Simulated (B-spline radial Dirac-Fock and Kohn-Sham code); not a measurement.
# Form factor and incoherent scattering function of Es³⁵⁺

System: einsteinium as Es³⁵⁺, configuration [Kr] 4d10 4f14 5s2 5p2.

Level of theory: Dirac-Fock orbitals of the configuration average with a finite nucleus; an atomic code on a B-spline grid. f₀ is the Fourier transform of the spherical electron density, S the Waller-Hartree incoherent function, and s = sin θ/λ.

| s (Å⁻¹) | f₀ | S |
| --- | --- | --- |
| 0 | 64.000 | 0.000 |
| 0.08 | 63.758 | 0.207 |
| 0.1 | 63.622 | 0.322 |
| 0.11 | 63.543 | 0.389 |
| 0.14 | 63.263 | 0.625 |
| 0.17 | 62.919 | 0.913 |
| 0.2 | 62.513 | 1.248 |
| 0.24 | 61.878 | 1.765 |
| 0.29 | 60.944 | 2.508 |
| 0.35 | 59.635 | 3.516 |
| 0.42 | 57.882 | 4.813 |
| 0.5 | 55.637 | 6.394 |
| 0.6 | 52.571 | 8.433 |
| 0.72 | 48.681 | 10.870 |
| 0.87 | 43.777 | 13.806 |
| 1.05 | 38.203 | 17.113 |
| 1.26 | 32.474 | 20.661 |
| 1.51 | 26.923 | 24.454 |
| 1.82 | 21.834 | 28.593 |
| 2.18 | 17.910 | 32.856 |
| 2.63 | 14.952 | 37.601 |
| 3.16 | 12.757 | 42.257 |
| 3.79 | 10.642 | 46.377 |

f₀ starts at the number of electrons, 64, and has fallen to half at s ≈ 1.28 Å⁻¹. The sum of ⟨r²⟩ over the electrons is 5.153 bohr².

Values without a named source are computed, but for edge energies of neutral atoms, which are taken from tables.
